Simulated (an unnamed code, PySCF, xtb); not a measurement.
Breaking the Al1–H2 bond in AlBrH2 (SMILES [AlH2][Br]) (multiplicity 1 held, fragments rigid). Energies count from the point at 1.569 Å.
Geometry at that point (charge 0, multiplicity 1):
| atom | x (Å) | y (Å) | z (Å) |
|---|---|---|---|
| Al | -0.8354 | -1.2987 | 0.2064 |
| H | -0.3244 | -2.3295 | 1.2738 |
| H | -2.1257 | -1.4794 | -0.6685 |
| Br | 0.3803 | 0.5912 | -0.0940 |

| level | energy at R = 5.022 Å (eV) | cost |
|---|---|---|
| GFN2-xTB | 4.766 | - |
| R-HF/3-21G | 7.158 | - |
| U-HF/LANL2DZ | 2.753 | - |
| R-HF/def2-TZVPP | 6.844 | - |
| U-HF/def2-TZVPP | 2.926 | - |
| R-PBE/def2-TZVPP | 4.637 | ×1 |
| U-PBE/def2-TZVPP | 3.502 | - |
| R-r2SCAN/def2-TZVPP | 5.041 | ×1 |
| U-r2SCAN/def2-TZVPP | 3.575 | - |
| R-B3LYP/LANL2DZ | 5.250 | - |
| R-B3LYP/def2-TZVPP | 5.136 | ×0.7 |
| U-B3LYP/def2-TZVPP | 3.699 | - |
| R-wB97X-V/def2-TZVPP | 6.352 | ×2 |
| U-wB97X-V/def2-TZVPP | 3.808 | - |
| R-MP2/def2-TZVPP | 5.113 | - |
| U-MP2/def2-TZVPP | 3.619 | - |
| R-SCS-MP2/def2-TZVPP | 4.824 | - |
| U-SCS-MP2/def2-TZVPP | 3.762 | - |
| R-CCSD/def2-TZVPP | 4.092 | - |
| U-CCSD/def2-TZVPP | 3.751 | - |
| R-CCSD(T)/def2-TZVPP | 3.373 | ×3 |
| U-CCSD(T)/def2-TZVPP | 3.748 | - |
| CASSCF(2,2)/def2-TZVPP | 3.331 | - |
| SC-NEVPT2 on CASSCF(2,2)/def2-TZVPP | 3.576 | - |
| FIC-NEVPT4(SD) on CASSCF(2,2)/def2-TZVPP | 3.728 | - |
| FIC-MRCISD on CASSCF(2,2)/def2-TZVPP | 3.707 | - |
| FIC-MRCISD+Q on CASSCF(2,2)/def2-TZVPP | 3.756 | - |

The rows run from 2.753 (U-HF/LANL2DZ) to 7.158 eV (R-HF/3-21G). In def2-TZVPP the value moves U-HF 2.926, U-MP2 3.619, U-CCSD 3.751, U-CCSD(T) 3.748, a shift of 0.823 from U-HF to U-CCSD(T). The 4 U-functionals in def2-TZVPP without D3 or D4 span 0.306, from U-PBE to U-wB97X-V. At this length R-CCSD ends too high (4.092 eV) and R-CCSD(T) too low (3.373 eV) beside U-CCSD(T) (3.748 eV) and FIC-MRCISD+Q (3.756 eV): this is a failure of coupled cluster on a closed-shell reference at a broken bond, and neither value is the bond's true energy.

Restricted levels (R-, RO-) in cc, def2 and unpolarised 6-31G sets keep to the state of the molecule at rest. U- levels take the lowest unrestricted solution at each point, which mixes spins at long bonds. Active spaces are followed from a long bond inwards. Levels need not reach the same state.

Cores are frozen in the correlated methods. Filled d and f shells under p-block atoms count as core. Rows in 3-21G, LANL2DZ carry no dispersion term and start afresh at each structure; the Pople sets are all-electron and without relativity. LANL2DZ brings its own core potentials from Na on.

Doubts at one or more of the structures used: a restricted determinant that unrestricted orbitals would lower (R-HF/3-21G, R-HF/def2-TZVPP, R-PBE/def2-TZVPP, R-r2SCAN/def2-TZVPP, R-B3LYP/def2-TZVPP, R-wB97X-V/def2-TZVPP, R-MP2/def2-TZVPP, R-SCS-MP2/def2-TZVPP, R-CCSD/def2-TZVPP, R-CCSD(T)/def2-TZVPP); a spin-contaminated determinant (U-HF/LANL2DZ, U-HF/def2-TZVPP, U-PBE/def2-TZVPP, U-r2SCAN/def2-TZVPP, U-B3LYP/def2-TZVPP, U-wB97X-V/def2-TZVPP, U-MP2/def2-TZVPP, U-SCS-MP2/def2-TZVPP, U-CCSD/def2-TZVPP, U-CCSD(T)/def2-TZVPP); other coupled-cluster roots lie near (R-CCSD/def2-TZVPP, R-CCSD(T)/def2-TZVPP); T1 above 0.05 (R-CCSD/def2-TZVPP, R-CCSD(T)/def2-TZVPP).

The values were computed with the unnamed code with Gaussian orbitals; PySCF for 3-21G rows, LANL2DZ rows; xtb for the GFN methods. Values without a source in brackets are computed. The GFN methods have no spin term and hold the electronic entropy of 300 K.

Costs are rough ratios of core time to R-PBE/def2-TZVPP (about 5 s over the structures, on one shared machine); a dash marks a level with no comparable run of its own.
